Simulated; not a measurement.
Basis sets compared for Al(SeMe2)Me3 (C5H15AlSe). Charge 0, multiplicity 1. Geometry PBE-D4/def2-SVP. The program on 2 threads of AMD EPYC 7R13 on a shared host and a share (18 GiB) of an NVIDIA H100 80GB HBM3; times are rough, and most runs start from earlier orbitals.

Cartesian coordinates in Å:
```
Al 0.165 -1.082 0.248
Se -0.755 1.347 0.781
C -1.713 1.701 -0.891
C 0.867 2.372 0.385
H -1.084 1.400 -1.749
H -1.985 2.772 -0.947
H -2.629 1.081 -0.867
H 1.323 2.000 -0.551
H 0.620 3.447 0.310
H 1.560 2.201 1.229
C 0.764 -0.868 -1.645
H 1.295 -1.795 -1.960
H 1.487 -0.039 -1.811
H -0.071 -0.736 -2.368
C -1.516 -2.103 0.555
H -1.342 -3.188 0.374
H -2.343 -1.809 -0.128
H -1.896 -2.017 1.596
C 1.585 -1.143 1.644
H 2.066 -2.147 1.646
H 1.198 -0.984 2.674
H 2.404 -0.411 1.476
```

Binding counts from free atoms (Al doublet, Se triplet, C triplet, H doublet) in the same basis, without a counterpoise term.

```csv
level,functions,energy (Eh),HOMO (eV),LUMO (eV),binding per atom (eV),wall time
PBE-D4/def2-SVP,195,-2842.2754,-5.56,-1.06,3.79,14 s
PBE0-D4/def2-SVP,195,-2842.4244,-6.87,-0.15,3.76,16 s
```

Problem. Estimate the rows for PBE-D4/def2-TZVP, PBE0-D4/def2-TZVP.

Solution. 
| level | functions | energy (Eh) | HOMO (eV) | LUMO (eV) | binding per atom (eV) | wall time |
| --- | --- | --- | --- | --- | --- | --- |
| PBE-D4/def2-TZVP | 330 | -2842.8790 | -5.68 | -1.28 | 3.78 | 17 s |
| PBE0-D4/def2-TZVP | 330 | -2843.0188 | -6.93 | -0.37 | 3.74 | 18 s |
